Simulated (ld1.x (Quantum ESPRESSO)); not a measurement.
revPBE RRKJ dataset for Al (Z = 13), non-relativistic all-electron reference.

ld1.x (Quantum ESPRESSO) 7.5 was run on this input:

```
&input
   title='Al', zed=13., rel=0, dft='REVPBE', iswitch=3,
   config='[Ne] 3s1 3p0 3d-2',
   nld=3, rlderiv=0.90, eminld=-11.0, emaxld=5.0, deld=0.04
 /
 &inputp
   pseudotype=2, tm=.false., rho0=0.01, lloc=1,
   nlcc=.true., new_core_ps=.true., rcore=0.55,
   file_pseudopw='Al.UPF', file_wfcaegen='ae.wfc', file_wfcncgen='nc.wfc', file_beta='beta', file_chi='chi'
 /
3
2S  1  0   2.00   0.00  0.60  0.60  0.0
3D  3  2  -2.00   0.35  0.80  0.80  0.0
2P  2  1   6.00   0.00  0.80  0.80  0.0
 &test
   configts(1)='2s2 2p6 3s1 3p0'
 /
```

Command:

```bash
ld1.x < Al.in > Al.out
```

The program printed (shortened: banner, matrices, multipoles, cross overlaps and the repeated all-electron block are left out):

```
Program LD1 v.7.5
     --------------------------- All-electron run ----------------------------

     Al

     atomic number is 13.00
     dft =REVPBE   lsd =0 sic =0 latt =0  beta=0.20 tr2=1.0E-14
     Exchange-correlation= REVPBE
                           (   1   4   4   4   0   0   0)
     mesh =1135 r(mesh) = 100.48924 a.u. xmin = -7.00 dx = 0.01250
     1 Ry =  13.60569312 eV

     n l     nl                  e(Ry)          e(Ha)          e(eV)
     1 0     1S 1( 2.00)      -112.3918       -56.1959     -1529.1689
     2 0     2S 1( 2.00)        -9.4369        -4.7184      -128.3951
     2 1     2P 1( 6.00)        -6.6325        -3.3162       -90.2393
     3 0     3S 1( 1.00)        -1.7332        -0.8666       -23.5815
     3 1     3P 1( 0.00)        -1.2586        -0.6293       -17.1237

     final scf error:  4.7E-15 reached in  19 iterations

     Etot =    -482.794566 Ry,    -241.397283 Ha,   -6568.754703 eV

     Ekin =     482.077427 Ry,     241.038713 Ha,    6558.997532 eV
     Encl =   -1136.691606 Ry,    -568.345803 Ha,  -15465.477164 eV
     Eh   =     207.878527 Ry,     103.939264 Ha,    2828.331447 eV
     Exc  =     -36.058914 Ry,     -18.029457 Ha,    -490.606518 eV

     normalization and overlap integrals

     s(1S/1S) =  1.000000  <r> =   0.1205  <r2> =    0.0195  r(max) =   0.0789
     s(2S/2S) =  1.000000  <r> =   0.6260  <r2> =    0.4694  r(max) =   0.4954
     s(2P/2P) =  1.000000  <r> =   0.6010  <r2> =    0.4580  r(max) =   0.4264
     s(3S/3S) =  1.000000  <r> =   2.2177  <r2> =    5.6351  r(max) =   1.9349
     s(3P/3P) =  1.000000  <r> =   2.5782  <r2> =    7.6830  r(max) =   2.1925

     ------------------------ End of All-electron run ------------------------

     --------------------- Generating NC pseudopotential ---------------------

      Generating local pot.: lloc=1, matching radius rcloc =   0.8000

      Computing core charge for nlcc:

       r > 0.55 : true rho core
      Core charge pseudized with two Bessel functions
      Integrated core pseudo-charge :   1.04

      Wfc   2S  rcut= 0.598  Estimated cut-off energy=      129.87 Ry
      Using 4 Bessel functions for this wfc, rho(0) = 0.010
      This function has    0 nodes for 0 < r <    0.598

      Wfc   3D  rcut= 0.807  Estimated cut-off energy=      343.28 Ry
      This function has    0 nodes for 0 < r <    0.807

     ------------------- End of pseudopotential generation -------------------

     Computing logarithmic derivative in   0.89702
     Computing logarithmic derivative in   0.89702
     Computing the partial wave expansion
     R is outside the sphere for l=    0 j= 0.00
       no projector for channel:   1
     R is outside the sphere for l=    2 j= 0.00

     ---------------------- Testing the pseudopotential ----------------------

     Al

     atomic number is 13.00   valence charge is 11.00
     dft =REVPBE   lsd =0 sic =0 latt =0  beta=0.20 tr2=1.0E-14
     mesh =1135 r(mesh) = 100.48924 xmin = -7.00 dx = 0.01250

     n l     nl             e AE (Ry)        e PS (Ry)    De AE-PS (Ry)
     1 0     2S   1( 2.00)       -9.43686       -9.43686       -0.00000
     2 1     2P   1( 6.00)       -6.63247       -6.63247       -0.00000
     2 0     3S   1( 1.00)       -1.73321       -1.72359       -0.00963  !
     3 1     3P   1( 0.00)       -1.25857       -1.25024       -0.00833  !

     eps = 4.8E-15  iter = 24

     Etot =    -482.794566 Ry,    -241.397283 Ha,   -6568.754703 eV
     Etotps =  -159.688042 Ry,     -79.844021 Ha,   -2172.666493 eV

     Ekin =     119.236940 Ry,      59.618470 Ha,    1622.301211 eV
     Encl =    -374.213470 Ry,    -187.106735 Ha,   -5091.433637 eV
     Ehrt =     104.157780 Ry,      52.078890 Ha,    1417.138789 eV
     Ecxc =     -19.650661 Ry,      -9.825330 Ha,    -267.360857 eV
     (Ecc =      -0.457617 Ry,      -0.228808 Ha,      -6.226196 eV)
     Epseu=      10.781369 Ry,       5.390685 Ha,     146.688001 eV

     ---------------------- End of pseudopotential test ----------------------
```

ld1.x takes every shell without a wave as core, so the model core holds the 3s electrons as well and exchange and correlation see them twice. This cancels in the reference configuration, but the file is broken for other ones, and its errors say nothing about a proper core correction.

Generation and configuration tests took about 1.4 s on one core of a shared server CPU.

Transferability test of the new file with ld1.x, input:

```
&input
   title='Al', zed=13., rel=0, dft='REVPBE', iswitch=2,
   config='[Ne] 3s1 3p0 3d-2'
 /
 &test
   file_pseudo='Al.UPF', nconf=8,
   configts(1)='2s2 2p6 3s1 3p0',
   configts(2)='2s2 2p6 3s2 3p1',
   configts(3)='2s2 2p6 3s2 3p0',
   configts(4)='2s2 2p6 3s0 3p0',
   configts(5)='2s2 2p6 3s1 3p1',
   configts(6)='2s2 2p6 3s2 3p0.5',
   configts(7)='2s2 2p5 3s2 3p1',
   configts(8)='2s2 2p6 3s1 3p2'
 /
```

```bash
ld1.x < Al.test.in > Al.test.out
```

Pseudopotential blocks of its output, shortened (energy terms left out):

```
     ---------------------- Testing the pseudopotential ----------------------

     n l     nl             e AE (Ry)        e PS (Ry)    De AE-PS (Ry)
     1 0     2S   1( 2.00)       -9.43686       -9.43686       -0.00000
     2 1     2P   1( 6.00)       -6.63247       -6.63247       -0.00000
     2 0     3S   1( 1.00)       -1.73321       -1.72359       -0.00963  !
     3 1     3P   1( 0.00)       -1.25857       -1.25024       -0.00833  !

     eps = 5.4E-15  iter = 22

     Etot =    -482.794566 Ry,    -241.397283 Ha,   -6568.754701 eV
     Etotps =  -159.688042 Ry,     -79.844021 Ha,   -2172.666489 eV

     ---------------------- End of pseudopotential test ----------------------

          ---------------------- Testing the pseudopotential ----------------------

     n l     nl             e AE (Ry)        e PS (Ry)    De AE-PS (Ry)
     1 0     2S   1( 2.00)       -7.92568       -7.94205        0.01638  !
     2 1     2P   1( 6.00)       -5.11997       -5.13696        0.01699  !
     2 0     3S   1( 2.00)       -0.56598       -0.53753       -0.02845  !
     3 1     3P   1( 1.00)       -0.19890       -0.17404       -0.02486  !

     eps = 8.2E-15  iter = 29

     Etot =    -484.622927 Ry,    -242.311463 Ha,   -6593.630822 eV
     Etotps =  -161.466412 Ry,     -80.733206 Ha,   -2196.862453 eV
     dEtot_ae =      -1.828361 Ry
     dEtot_ps =      -1.778371 Ry,   Delta E=      -0.049991 Ry

     ---------------------- End of pseudopotential test ----------------------

          ---------------------- Testing the pseudopotential ----------------------

     n l     nl             e AE (Ry)        e PS (Ry)    De AE-PS (Ry)
     1 0     2S   1( 2.00)       -8.53784       -8.54070        0.00286
     2 1     2P   1( 6.00)       -5.73300       -5.73611        0.00311
     2 0     3S   1( 2.00)       -1.08371       -1.05285       -0.03087  !
     3 1     3P   1( 0.00)       -0.66501       -0.63727       -0.02774  !

     eps = 7.2E-15  iter = 24

     Etot =    -484.199736 Ry,    -242.099868 Ha,   -6587.873016 eV
     Etotps =  -161.071041 Ry,     -80.535521 Ha,   -2191.483158 eV
     dEtot_ae =      -1.405170 Ry
     dEtot_ps =      -1.383000 Ry,   Delta E=      -0.022171 Ry

     ---------------------- End of pseudopotential test ----------------------

          ---------------------- Testing the pseudopotential ----------------------

     n l     nl             e AE (Ry)        e PS (Ry)    De AE-PS (Ry)
     1 0     2S   1( 2.00)      -10.45309      -10.45224       -0.00085
     2 1     2P   1( 6.00)       -7.64914       -7.64828       -0.00086
     2 0     3S   1( 0.00)       -2.41455       -2.44229        0.02773  !
     3 1     3P   1( 0.00)       -1.87016       -1.91934        0.04918  !

     eps = 3.5E-15  iter = 19

     Etot =    -480.716217 Ry,    -240.358109 Ha,   -6540.477332 eV
     Etotps =  -157.608001 Ry,     -78.804001 Ha,   -2144.366099 eV
     dEtot_ae =       2.078348 Ry
     dEtot_ps =       2.080040 Ry,   Delta E=      -0.001692 Ry

     ---------------------- End of pseudopotential test ----------------------

          ---------------------- Testing the pseudopotential ----------------------

     n l     nl             e AE (Ry)        e PS (Ry)    De AE-PS (Ry)
     1 0     2S   1( 2.00)       -8.66534       -8.67008        0.00474
     2 1     2P   1( 6.00)       -5.85950       -5.86487        0.00536  !
     2 0     3S   1( 1.00)       -1.14064       -1.11285       -0.02780  !
     3 1     3P   1( 1.00)       -0.71516       -0.68760       -0.02756  !

     eps = 6.5E-15  iter = 24

     Etot =    -483.777450 Ry,    -241.888725 Ha,   -6582.127527 eV
     Etotps =  -160.650464 Ry,     -80.325232 Ha,   -2185.760912 eV
     dEtot_ae =      -0.982885 Ry
     dEtot_ps =      -0.962422 Ry,   Delta E=      -0.020462 Ry

     ---------------------- End of pseudopotential test ----------------------

          ---------------------- Testing the pseudopotential ----------------------

     n l     nl             e AE (Ry)        e PS (Ry)    De AE-PS (Ry)
     1 0     2S   1( 2.00)       -8.20772       -8.21600        0.00828  !
     2 1     2P   1( 6.00)       -5.40235       -5.41110        0.00875  !
     2 0     3S   1( 2.00)       -0.81141       -0.77941       -0.03200  !
     3 1     3P   1( 0.50)       -0.41883       -0.39027       -0.02856  !

     eps = 4.2E-15  iter = 26

     Etot =    -484.469767 Ry,    -242.234884 Ha,   -6591.546983 eV
     Etotps =  -161.326806 Ry,     -80.663403 Ha,   -2194.963019 eV
     dEtot_ae =      -1.675202 Ry
     dEtot_ps =      -1.638765 Ry,   Delta E=      -0.036437 Ry

     ---------------------- End of pseudopotential test ----------------------

          ---------------------- Testing the pseudopotential ----------------------

     n l     nl             e AE (Ry)        e PS (Ry)    De AE-PS (Ry)
     1 0     2S   1( 2.00)       -9.85925       -9.88418        0.02493  !
     2 1     2P   1( 5.00)       -7.11035       -7.12549        0.01513  !
     2 0     3S   1( 2.00)       -1.33533       -1.29418       -0.04115  !
     3 1     3P   1( 1.00)       -0.84739       -0.80554       -0.04185  !

     eps = 3.1E-15  iter = 26

     Etot =    -478.535336 Ry,    -239.267668 Ha,   -6510.804936 eV
     Etotps =  -155.362516 Ry,     -77.681258 Ha,   -2113.814715 eV
     dEtot_ae =       4.259229 Ry
     dEtot_ps =       4.325526 Ry,   Delta E=      -0.066296 Ry

     ---------------------- End of pseudopotential test ----------------------

          ---------------------- Testing the pseudopotential ----------------------

     n l     nl             e AE (Ry)        e PS (Ry)    De AE-PS (Ry)
     1 0     2S   1( 2.00)       -8.05925       -8.07626        0.01701  !
     2 1     2P   1( 6.00)       -5.25275       -5.27066        0.01791  !
     2 0     3S   1( 1.00)       -0.62451       -0.59910       -0.02541  !
     3 1     3P   1( 2.00)       -0.24505       -0.22003       -0.02502  !

     eps = 2.7E-15  iter = 30

     Etot =    -484.249377 Ry,    -242.124688 Ha,   -6588.548413 eV
     Etotps =  -161.094779 Ry,     -80.547390 Ha,   -2191.806131 eV
     dEtot_ae =      -1.454811 Ry
     dEtot_ps =      -1.406738 Ry,   Delta E=      -0.048073 Ry

     ---------------------- End of pseudopotential test ----------------------
```
